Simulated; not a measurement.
Ni tetrapyrazinoporphyrazine (C24H8N16Ni). The state is a singlet with charge 0. Geometry r2SCAN-D4/def2-SVP.

| atom | x (Å) | y (Å) | z (Å) |
| --- | --- | --- | --- |
| C1 | 4.6992 | 3.9817 | -1.6957 |
| C2 | 4.0976 | 3.8944 | -2.9757 |
| N3 | 3.0150 | 3.1576 | -3.2267 |
| C4 | 2.5607 | 2.5150 | -2.1503 |
| C5 | 3.1551 | 2.6015 | -0.8851 |
| N6 | 4.2376 | 3.3352 | -0.6247 |
| C7 | 2.3631 | 1.7608 | 0.0031 |
| N8 | 2.6551 | 1.6218 | 1.2729 |
| C9 | 1.9301 | 0.8600 | 2.0547 |
| N10 | 0.8121 | 0.1159 | 1.7243 |
| C11 | 0.3886 | -0.5264 | 2.8736 |
| N12 | -0.6328 | -1.3340 | 3.0197 |
| C13 | -1.4116 | -1.6302 | 2.0084 |
| N14 | -1.3195 | -1.1882 | 0.7011 |
| C15 | -2.3603 | -1.7645 | -0.0043 |
| N16 | -2.6554 | -1.6211 | -1.2728 |
| C17 | -1.9319 | -0.8574 | -2.0540 |
| N18 | -0.8109 | -0.1171 | -1.7249 |
| C19 | -0.3878 | 0.5255 | -2.8741 |
| N20 | 0.6366 | 1.3291 | -3.0214 |
| C21 | 1.4169 | 1.6232 | -2.0106 |
| N22 | 1.3229 | 1.1839 | -0.7026 |
| C23 | -1.2705 | 0.1860 | -3.9825 |
| N24 | -1.2312 | 0.5795 | -5.2559 |
| C25 | -2.2139 | 0.0603 | -5.9926 |
| C26 | -3.1958 | -0.8182 | -5.4710 |
| N27 | -3.2269 | -1.2066 | -4.1958 |
| C28 | -2.2409 | -0.6826 | -3.4671 |
| C29 | -3.1498 | -2.6085 | 0.8830 |
| N30 | -4.2321 | -3.3425 | 0.6227 |
| C31 | -4.6917 | -3.9913 | 1.6932 |
| C32 | -4.0885 | -3.9060 | 2.9726 |
| N33 | -3.0059 | -3.1691 | 3.2234 |
| C34 | -2.5536 | -2.5243 | 2.1475 |
| C35 | 1.2669 | -0.1812 | 3.9837 |
| N36 | 1.2250 | -0.5720 | 5.2578 |
| C37 | 2.2031 | -0.0470 | 5.9965 |
| C38 | 3.1831 | 0.8343 | 5.4760 |
| N39 | 3.2170 | 1.2196 | 4.1999 |
| C40 | 2.2354 | 0.6900 | 3.4692 |
| H41 | 5.5899 | 4.6065 | -1.5565 |
| H42 | 4.5277 | 4.4527 | -3.8163 |
| H43 | -2.2451 | 0.3405 | -7.0526 |
| H44 | -3.9787 | -1.2103 | -6.1318 |
| H45 | -5.5823 | -4.6164 | 1.5541 |
| H46 | -4.5173 | -4.4658 | 3.8127 |
| H47 | 2.2319 | -0.3244 | 7.0573 |
| H48 | 3.9621 | 1.2313 | 6.1385 |
| Ni49 | 0.0013 | -0.0015 | -0.0006 |

The 6-31G sets use Cartesian d functions. Single mean-field runs in 6-31G, def2-SVP, def2-TZVP are fitted with def2-universal-jkfit. The restricted singlet is unstable towards broken spin symmetry in Hartree–Fock (as tested in another run); at HF/6-31G, LDA (SPW92)/def2-TZVP, PBE-D4/def2-SVP, PBE-D4/def2-TZVP and others this wasn't settled.

Question: Estimate the orbital energies around the gap (eV) with HF/6-31G, LDA (SPW92)/def2-TZVP, PBE-D4/def2-SVP, PBE-D4/def2-TZVP, r2SCAN-D4/def2-TZVP.

Answer: 
| orbital | HF/6-31G | LDA (SPW92)/def2-TZVP | PBE-D4/def2-SVP | PBE-D4/def2-TZVP | r2SCAN-D4/def2-TZVP |
| --- | --- | --- | --- | --- | --- |
| HOMO−5 | -10.62 | -6.54 | -6.07 | -6.25 | -6.46 |
| HOMO−4 | -10.16 | -6.31 | -5.95 | -6.15 | -6.41 |
| HOMO−3 | -10.16 | -6.21 | -5.86 | -6.04 | -6.34 |
| HOMO−2 | -10.14 | -6.21 | -5.86 | -6.04 | -6.34 |
| HOMO−1 | -9.60 | -6.17 | -5.83 | -6.00 | -6.29 |
| HOMO | -6.50 | -6.08 | -5.76 | -5.78 | -5.83 |
| LUMO | -1.04 | -4.42 | -4.06 | -4.12 | -4.10 |
| LUMO+1 | -1.04 | -4.42 | -4.06 | -4.12 | -4.10 |
| LUMO+2 | 1.35 | -4.39 | -3.95 | -4.07 | -3.90 |
| LUMO+3 | 1.70 | -3.53 | -3.13 | -3.24 | -3.17 |
| LUMO+4 | 1.79 | -3.41 | -2.95 | -3.11 | -3.03 |
| LUMO+5 | 1.84 | -3.27 | -2.84 | -2.98 | -2.89 |

Time and hardware: 5 timed runs behind this (inputs of 49 atoms) took 9.5 to 25 s of wall time each (median 21 s), on one NVIDIA H100 GPU, with 4 threads of AMD EPYC 7R13. For example: PBE-D4/def2-SVP single point, 13 s; r2SCAN-D4/def2-TZVP single point, 23 s; PBE-D4/def2-TZVP single point, 25 s. Launch command: `dft run in.yaml --threads 4 --pin off --events-out ev --progress --plain --max-ram 66560MiB --backend cuda --devices 0, --max-vram 37GiB`. This isn't a like-for-like benchmark. The hosts and some GPUs were shared, so the times are rough. The program was a development build.
